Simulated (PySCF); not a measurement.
OsCp(CO)2(SiH3), C7H8O2OsSi (singlet state).
Cartesian coordinates in Å at the PBE0-D3(BJ)/def2-SVP level; atoms count from 1:
```xyz
19
C7H8O2OsSi angstrom
Os     0.1416    0.3681   -0.4038
C     -0.9452    0.4377    1.6093
C      0.0445    1.4761    1.6054
C      1.3217    0.8668    1.5030
C      1.1340   -0.5542    1.4430
C     -0.2655   -0.8111    1.5192
H     -2.0216    0.5747    1.6949
H     -0.1532    2.5443    1.6763
H      2.2788    1.3858    1.4836
H      1.9190   -1.3056    1.3830
H     -0.7362   -1.7935    1.5111
C      1.4808    0.3309   -1.7144
O      2.3282    0.3071   -2.4921
C     -0.9083    1.4533   -1.5130
O     -1.5696    2.1353   -2.1621
Si    -0.8478   -1.5091   -1.5755
H     -2.2583   -1.7569   -1.1175
H     -0.0968   -2.7820   -1.2979
H     -0.9089   -1.3743   -3.0679
```

Theory: PBE0-D3(BJ)/def2-SVP geometry optimisation, gas phase, def2 core potentials past Kr in PySCF 2.14.0.

Take the most abundant isotopes and a rigid rotor. The values belong to one conformer.

Problem. Give the principal moments of inertia and the rotational constants in GHz.

Solution. Ia = 485.31, Ib = 681.96, Ic = 699.65 u·Å²; 505379 MHz·u·Å²/I gives 1041, 741.1 and 722.3 MHz, that is A = 1.0414, B = 0.7411, C = 0.7223 GHz.

Problem. Classify the top.

Solution. An asymmetric top. Ray's parameter κ = (2B − A − C)/(A − C) = -0.883; −1 is the prolate and +1 the oblate limit.

Problem. Is it planar, by Δ = Ic − Ia − Ib?

Solution. Not planar: Δ = Ic − Ia − Ib = -467.63 u·Å². For a rigid frame Δ = −2 Σ m c², so Σ m c² = 233.82 u·Å² lies off the ab plane: 32.95 from hydrogen and 200.87 from heavier atoms. The atom farthest from that plane is 2.88 Å away.

Problem. List the rotational levels J(Ka,Kc) to J = 5 (K).

Solution. Above 0(0,0), as E/k:
J = 1: 1(0,1) 0.070, 1(1,1) 0.085, 1(1,0) 0.086
J = 2: 2(0,2) 0.211, 2(1,2) 0.224, 2(1,1) 0.227, 2(2,1) 0.270, 2(2,0) 0.270
J = 3: 3(0,3) 0.421, 3(1,3) 0.434, 3(1,2) 0.439, 3(2,2) 0.481, 3(2,1) 0.481, 3(3,1) 0.555, 3(3,0) 0.555
J = 4: 4(0,4) 0.702, 4(1,4) 0.713, 4(1,3) 0.722, 4(2,3) 0.762, 4(2,2) 0.762, 4(3,2) 0.836, 4(3,1) 0.836, 4(4,1) 0.940, 4(4,0) 0.940
J = 5: 5(0,5) 1.052, 5(1,5) 1.061, 5(1,4) 1.075, 5(2,4) 1.113, 5(2,3) 1.114, 5(3,3) 1.187, 5(3,2) 1.187, 5(4,2) 1.291, 5(4,1) 1.291, 5(5,1) 1.425, 5(5,0) 1.425
The levels of one J sum to (2J + 1)J(J + 1)(A + B + C)/3.

Problem. Predict some low-J microwave lines.

Solution. The dipole components are |μa| = 4.46 D, |μb| = 0.00 D, |μc| = 0.73 D; the mirror of this Cs structure is the ac plane, so μb vanishes by symmetry (the 0.02 D computed is a residue) and there are no b-type lines. Intensities carry the squares of the components, which stand as 1.00 : 0.03 (a : c). Some lines, for components of 0.1 D or more:

```
type  branch         J(Ka,Kc)   MHz  lower level (cm⁻¹)
   c       Q  1(1,1) ← 1(0,1)   300               0.049
   c       Q  2(2,1) ← 2(1,1)   901               0.158
   a       R  1(0,1) ← 0(0,0)  1463               0.000
   c       R  1(1,0) ← 0(0,0)  1782               0.000
   a       R  2(1,2) ← 1(1,1)  2908               0.059
   a       R  2(0,2) ← 1(0,1)  2926               0.049
   a       R  2(1,1) ← 1(1,0)  2946               0.059
   c       R  2(1,1) ← 1(0,1)  3265               0.049
   c       R  2(2,0) ← 1(1,0)  3847               0.059
   c       R  2(2,1) ← 1(1,1)  3865               0.059
```

Problem. Estimate the classical rotational partition function at 10 K, 25 K and 200 K.

Solution. Point group Cs, symmetry number σ = 1; q = (√π/σ)·√((kT/h)³/(ABC)), k/h = 20836.6 MHz/K: 7140 at 10 K, 28200 at 25 K, 639000 at 200 K.

PBE0-D3(BJ)/def2-SVP frequencies: not computed here. Zero-point vibration and centrifugal distortion are left out. A rigid rotor knows nothing of internal rotation, which can split or shift real lines.

The PBE0-D3(BJ)/def2-SVP geometry optimisation behind this (19 atoms in its input) needed 12 min of wall time on one thread of Arm Neoverse V1, with a peak memory of 1.1 GiB. The host was shared with other jobs.
